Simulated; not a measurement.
Reactions of `[SiH3][O][SnH3]`.

Isolated molecules relaxed with PBE0-D4/def2-TZVP; ΔE leaves out vibrations. CBS: MP2 limit from def2 TZ/QZ plus the TZ coupled-cluster correction, frozen cores. This one scheme is used for every species. Open shells (•) are unrestricted, without spin–orbit coupling. Elements past krypton have def2 core potentials. For Sn outer-core shells are correlated without core-valence functions, which leaves a few kJ/mol of doubt a bond. Each species was taken in one conformer, which may not be the lowest.

Question: Order these by ΔE at CCSD(T)/CBS, lowest first. (Estimate.)
A. `[SiH3][O][SnH3]` + `C=C=C(C)F` → `C=C=[C](F)[SnH3]` + `CO[SiH3]`
B. `[SiH3][O][SnH3]` + `O=C=[N][Al]([F])[Cl]` → `[SiH3][O][SnH2][Cl]` + `O=C=[N][AlH][F]`
C. `[SiH3][O][SnH3]` + `NC(F)[SiH3]` → `N[CH](F)[SnH3]` + disiloxane
D. `[SiH3][O][SnH3]` + `CBOCO` → `OCOB[SiH3]` + `C[O][SnH3]`
E. `[SiH3][O][SnH3]` + `O[Si](F)(Cl)O[SiH3]` → `[OH][SnH3]` + `F[Si](Cl)(O[SiH3])O[SiH3]`
F. `[SiH3][O][SnH3]` + `[SiH3]S` → `[SiH3][S][SnH3]` + silanol
G. `[SiH3][O][SnH3]` + `CCSCC` → `CC[S][SnH3]` + `CCO[SiH3]`
H. `[SiH3][O][SnH3]` + `[SiH3]`• → `[SiH3][O][SnH2]`• + SiH₄

Answer: H (-69.4 kJ/mol), C (-53.8 kJ/mol), F (-34.1 kJ/mol), E (-1.0 kJ/mol), G (+18.6 kJ/mol), B (+51.5 kJ/mol), A (+127.0 kJ/mol), D (+239.9 kJ/mol).

Largest T1 diagnostic: 0.016, for `[SiH3][O][SnH2]`•.

Wall times of runs on species here (4 to 15 atoms): PBE0-D4/def2-TZVP relaxation (25 runs), 2 s to 4.3 min each on 2 to 4 threads, plus one NVIDIA H100 GPU for 2 of the runs; PBE0-D4/def2-TZVP vibrational analysis (20 runs), 9 s to 3.5 min each on 2 to 4 threads. They ran on various AMD EPYC, Arm Neoverse and Intel Xeon processors (where recorded). Some hosts and some GPUs were shared with other jobs. The program was a development build.
